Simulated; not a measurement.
The iridium ion Ir3+, configuration [Xe] 4f14 5d6.

Method: non-relativistic Kohn-Sham, PBEsol, spin-polarised, spherical densities, point nucleus; open shells are filled with parallel spins first (spin-orbit coupling, left out, can overturn this in heavy ions); relativity is left out, which matters for an element this heavy; computed with a radial shooting solver on a logarithmic mesh with Libxc functionals.

Energy parts (eV):
part                       energy
total                  -457249.93
kinetic                 457127.05
electron-nucleus      -1086727.42
Hartree                 181123.21
exchange-correlation     -8772.78

Orbitals (lengths in bohr, moments of r in powers of bohr; r(max) is where P^2 peaks):
| orbital | occ. | eigenvalue (eV) | r(max) | <r^2> |
|---|---|---|---|---|
| 1s up | 1 | -69277.92 | 0.01305 | 0.0005170 |
| 1s down | 1 | -69277.92 | 0.01305 | 0.0005170 |
| 2s up | 1 | -11521.82 | 0.07102 | 0.008063 |
| 2s down | 1 | -11521.51 | 0.07102 | 0.008063 |
| 2p up | 3 | -11066.69 | 0.05509 | 0.005953 |
| 2p down | 3 | -11066.45 | 0.05509 | 0.005952 |
| 3s up | 1 | -2696.134 | 0.1945 | 0.05018 |
| 3s down | 1 | -2696.002 | 0.1945 | 0.05018 |
| 3p up | 3 | -2482.809 | 0.1830 | 0.04627 |
| 3p down | 3 | -2482.675 | 0.1830 | 0.04627 |
| 3d up | 5 | -2084.623 | 0.1440 | 0.03577 |
| 3d down | 5 | -2084.412 | 0.1440 | 0.03577 |
| 4s up | 1 | -583.6259 | 0.4353 | 0.2432 |
| 4s down | 1 | -583.3750 | 0.4353 | 0.2432 |
| 4p up | 3 | -492.7720 | 0.4351 | 0.2506 |
| 4p down | 3 | -492.5042 | 0.4351 | 0.2505 |
| 4d up | 5 | -326.2220 | 0.4290 | 0.2673 |
| 4d down | 5 | -325.8969 | 0.4290 | 0.2669 |
| 4f up | 7 | -105.1085 | 0.3889 | 0.3318 |
| 4f down | 7 | -104.6378 | 0.3888 | 0.3286 |
| 5s up | 1 | -110.4515 | 0.9791 | 1.295 |
| 5s down | 1 | -107.9990 | 0.9750 | 1.283 |
| 5p up | 3 | -82.4372 | 1.043 | 1.544 |
| 5p down | 3 | -79.7581 | 1.038 | 1.530 |
| 5d up | 5 | -39.0672 | 1.262 | 2.646 |
| 5d down | 1 | -36.1335 | 1.255 | 2.698 |
| 6s up | 0 | -28.7123 | 2.342 | 7.385 |
| 6s down | 0 | -26.9565 | 2.392 | 7.784 |
| 6p up | 0 | -22.1455 | 2.683 | 9.802 |
| 6p down | 0 | -20.7978 | 2.756 | 10.41 |

The highest occupied level is 5d down at -36.134 eV. Spin moment in Bohr magnetons: 4. Virial ratio -V/T = 2.00027. The spin density at the nucleus is -3.111 e/bohr^3 (1s -0.055, 2s -0.253, 3s -0.191, 4s 0.245, 5s -2.857).

The run behind this took 0.35 s of wall time on one thread (processor not recorded).
